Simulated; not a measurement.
Initial-state core-level shifts of neutral nobelium when its valence configuration changes from [Rn] 5f14 7s2. Calculated with a radial shooting solver on a logarithmic mesh with Libxc functionals: scalar-relativistic Kohn-Sham, PBE, spin-polarised, spherical densities, point nucleus; open shells are filled with parallel spins first (spin-orbit coupling, left out, can overturn this in heavy ions). Shifts are changes of the shell-averaged eigenvalues in eV (positive: less bound).

[
 {"valence": "5f13.5 6d0.5 7s2", "2p": "-3.233", "4s": "-3.365", "4p": "-3.361", "4d": "-3.361"},
 {"valence": "5f14 6d0.5 7s1.5", "2p": "-0.210", "4s": "-0.210", "4p": "-0.210", "4d": "-0.209"},
 {"valence": "5f13 6d1 7s2", "2p": "-6.240", "4s": "-6.518", "4p": "-6.508", "4d": "-6.508"},
 {"valence": "5f14 7s1.5 7p0.5", "2p": "-1.020", "4s": "-1.016", "4p": "-1.017", "4d": "-1.016"},
 {"valence": "5f12 6d2 7s2", "2p": "-12.200", "4s": "-12.805", "4p": "-12.779", "4d": "-12.777"},
 {"valence": "5f13 7s2 7p1", "2p": "-8.889", "4s": "-9.147", "4p": "-9.139", "4d": "-9.140"},
 {"valence": "5f14 7s0.5 7p1.5", "2p": "-2.807", "4s": "-2.796", "4p": "-2.796", "4d": "-2.796"},
 {"valence": "5f14 6d2", "2p": "-0.492", "4s": "-0.494", "4p": "-0.492", "4d": "-0.491"},
 {"valence": "5f14 7s1 7p1", "2p": "-1.883", "4s": "-1.876", "4p": "-1.876", "4d": "-1.876"}
]

Run times: 10 timed runs behind this took 0.54 to 0.58 s of wall time each (median 0.56 s), on one thread (processor not recorded).
